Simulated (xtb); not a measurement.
IPb (SMILES [I][Pb]), doublet, at a GFN2-xTB geometry (such geometries of metal compounds can be far from the true shape) (the spin is typed, not shown lowest).

xtb was given this input:
```
$ xtb mol.xyz --gfn 1 --uhf 1 --json

# file mol.xyz
2

Pb    -0.00000000    -0.00000000    -1.09402383
I      0.00000000     0.00000000     1.69264065
```

Task: Give the partial charges in atom order at the level GFN1-xTB run with xtb 6.7.1.

Result: Pb1 0.23, I2 -0.23

Task: What total energy does GFN1-xTB give?

Result: -5.559717 Ha

Task: Give the dipole moment at the level GFN1-xTB.

Result: 3.76 D
